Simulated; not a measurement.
Input (CCSD(T)/def2-SVPD):

Input:
```yaml
crystal:
  periodic: [false, false, false]
  atoms:
    - {symbol: Ba, position_ang: [-0.03955420, 0.19697290, 0.22970621]}
    - {symbol: F, position_ang: [-0.13682020, 0.80481059, -1.97499508]}
    - {symbol: F, position_ang: [0.38293525, -2.03041977, 0.54571198]}
basis:
  gaussian:
    orbitals: def2-SVPD
total_charge: -1
magnetization: {spin_polarized: true, initial_magnetization: 1}
correlation: {method: ccsd_t, electrons: outside_noble_gas}
output: {forces: true}
```

Output:

```
Functional definition: HF
integrals: 0.09 GiB planned
668 factors; integrals over basis functions are off by at most 1.0e-3 eV
mean field: 0.17 GiB planned
mean field evaluation 1: about -6094.1125 eV, gradient 7.6e0 eV
mean field evaluation 2: about -6094.1180 eV, gradient 7.6e0 eV
mean field evaluation 4: about -6094.9250 eV, gradient 1.5e0 eV
mean field evaluation 8: about -6095.0359 eV, gradient 3.2e-2 eV
mean field evaluation 16: about -6094.1130 eV, gradient 7.6e0 eV
mean field evaluation 32: about -6094.2633 eV, gradient 5.6e-1 eV
mean field evaluation 64: about -6094.1804 eV, gradient 6.4e-3 eV
mean field evaluation 96: about -6093.6901 eV, gradient 3.6e-1 eV
mean field evaluation 128: about -6092.8351 eV, gradient 2.8e-4 eV
mean field evaluation 160: about -6093.6750 eV, gradient 4.8e-3 eV
mean field evaluation 192: about -6092.8254 eV, gradient 2.0e-2 eV
mean field evaluation 224: about -6092.4780 eV, gradient 2.2e0 eV
mean field evaluation 256: about -6093.9033 eV, gradient 1.0e0 eV
mean field evaluation 288: about -6092.8351 eV, gradient 9.1e-3 eV
mean field evaluation 320: about -6092.4302 eV, gradient 2.8e-2 eV
mean field -6095.03581840 eV, -223.9884349627 hartree, gradient 1.3e-6 eV, S^2 0.750127; 14 other end points of the search recorded, 0 dependent functions left out
determinant -6095.03581840 eV, -223.9884349627 hartree, with singles and doubles -6106.99159690 eV, -224.4278017185 hartree
determinant -6094.18042997 eV, -223.9570000175 hartree, with singles and doubles -6106.13794925 eV, -224.3964307459 hartree
determinant -6093.83033625 eV, -223.9441343106 hartree, with singles and doubles -6105.79995407 eV, -224.3840096522 hartree
determinant -6093.67501351 eV, -223.9384263051 hartree, with singles and doubles -6105.68931050 eV, -224.3799435760 hartree
determinant -6092.83513019 eV, -223.9075611626 hartree, with singles and doubles -6104.80731515 eV, -224.3475308448 hartree
determinant -6092.82542724 eV, -223.9072045857 hartree, with singles and doubles -6104.80718145 eV, -224.3475259314 hartree
determinant -6092.43011368 eV, -223.8926770803 hartree, with singles and doubles -6104.40531633 eV, -224.3327576605 hartree
6 core orbitals not correlated, not the lowest: weight in the atoms' cores, before any rotation towards them, 0.896 or more for the frozen orbitals, at most 0.061 for the correlated occupied ones
reference -6095.03581840 eV, -223.9884349627 hartree; 9, 8 occupied and 64, 65 virtual orbitals, 668 factors
densities: 0.54 GiB planned
second order -12.06225777 eV of doubles, -0.00000000 eV of singles
coupled cluster: 0.39 GiB planned
cycle   1  -11.95087855 eV  change   -7.0e-2 eV  update   2.2e-2
cycle   2  -11.96924754 eV  change   -1.8e-2 eV  update   7.7e-3
cycle   3  -11.96975041 eV  change   -5.0e-4 eV  update   5.4e-3
cycle   4  -11.97215090 eV  change   -2.4e-3 eV  update   2.2e-3
cycle   5  -11.97190753 eV  change    2.4e-4 eV  update   1.1e-3
cycle   6  -11.97178606 eV  change    1.2e-4 eV  update   4.4e-4
cycle   7  -11.97173662 eV  change    4.9e-5 eV  update   2.0e-4
cycle   8  -11.97171493 eV  change    2.2e-5 eV  update   7.1e-5
cycle   9  -11.97173718 eV  change   -2.2e-5 eV  update   3.1e-5
cycle  10  -11.97174442 eV  change   -7.2e-6 eV  update   1.3e-5
cycle  11  -11.97174264 eV  change    1.8e-6 eV  update   5.0e-6
cycle  12  -11.97174279 eV  change   -1.6e-7 eV  update   2.0e-6
cycle  13  -11.97174250 eV  change    2.9e-7 eV  update   7.9e-7
cycle  14  -11.97174248 eV  change    1.3e-8 eV  update   2.8e-7
perturbative correction -0.26442574 eV, -0.0097174667 hartree
the calculation of the forces begins
Total energy: -6107.27198663 eV, -224.4381058509 hartree
Atom 0 at    -0.039554     0.196973     0.229706 Å, force    -0.114697     0.571172     0.666091 eV/Å
Atom 1 at    -0.136820     0.804811    -1.974995 Å, force    -0.036744     0.227681    -0.789374 eV/Å
Atom 2 at     0.382935    -2.030420     0.545712 Å, force     0.151441    -0.798853     0.123283 eV/Å
Dipole moment:     0.076765    -0.382274    -0.445801 e Å
```
